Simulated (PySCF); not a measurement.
**Cf(2+) (californium, charge +2) across methods**

[Rn] 5f9 7p1, one real determinant (an excited configuration). Calculation: PySCF 2.14, in cc-pVDZ-X2C (9s8p6d4f1g, 100 functions); scalar relativity by spin-free X2C-1e.

| method | E (hartree) | mean ε 5f α (eV) | mean ε 5f β (eV) | mean ε 7p α (eV) | Σ⟨r²⟩ (bohr²) | ⟨S²⟩ |
| --- | --- | --- | --- | --- | --- | --- |
| PBE | -32944.91 | -26.731 | -24.027 | -12.789 | 67.50 | 12.002 |
| PBE0 | -32943.86 | -29.139 | -26.076 | -13.228 | 67.63 | 12.002 |
| r2SCAN | -32943.66 | -27.090 | -24.262 | -12.797 | 67.45 | 12.003 |
| LDA | -32925.84 | -26.894 | -24.056 | -12.785 | 67.30 | 12.001 |

**Question.** Estimate the same row for UHF.

**Answer.** E (hartree) = -32934.59821; mean ε 5f α (eV) = -35.395; mean ε 5f β (eV) = -31.009; mean ε 7p α (eV) = -14.109; Σ⟨r²⟩ (bohr²) = 68.98; ⟨S²⟩ = 12.006.

⟨L²⟩ = 26.01 against 42 for a pure I term, so this real determinant mixes terms. Spin-orbit coupling, absent here, splits the open shell strongly.
